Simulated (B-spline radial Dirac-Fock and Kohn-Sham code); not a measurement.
## X-ray form factors of berkelium in several charge states

Calculated with a radial B-spline solver, using relativistic Hartree-Fock (Dirac-Fock) wave functions, averaged over the configuration.

Configurations: Bk¹³⁺ [Xe] 4f14 5d10 5f2 6s2 6p2; Bk¹⁴⁺ [Xe] 4f14 5d10 5f2 6s2 6p1; Bk¹⁵⁺ [Xe] 4f14 5d10 5f2 6s2; Bk¹⁹⁺ [Xe] 4f14 5d10; Bk²¹⁺ [Xe] 4f14 5d8; Bk²⁴⁺ [Xe] 4f14 5d5. The first column is f₀ of Bk¹³⁺, the others are differences from it.

```
s (Å⁻¹)   Bk¹³⁺  Δ Bk¹⁴⁺  Δ Bk¹⁵⁺  Δ Bk¹⁹⁺  Δ Bk²¹⁺  Δ Bk²⁴⁺
      0  84.000   -1.000   -2.000   -6.000   -8.000  -11.000
    0.1  82.329   -0.853   -1.711   -5.342   -7.235  -10.087
    0.2  77.812   -0.505   -1.027   -3.710   -5.308   -7.749
    0.3  71.629   -0.157   -0.333   -1.865   -3.051   -4.911
    0.4  65.014   +0.048   +0.086   -0.468   -1.216   -2.443
    0.5  58.787   +0.095   +0.190   +0.239   -0.124   -0.776
    0.7  48.554   -0.005   -0.006   +0.250   +0.336   +0.411
    0.9  40.961   -0.039   -0.081   -0.075   +0.073   +0.302
    1.1  35.157   -0.007   -0.017   -0.112   -0.063   +0.037
    1.4  28.453   +0.014   +0.028   -0.005   -0.062   -0.145
```
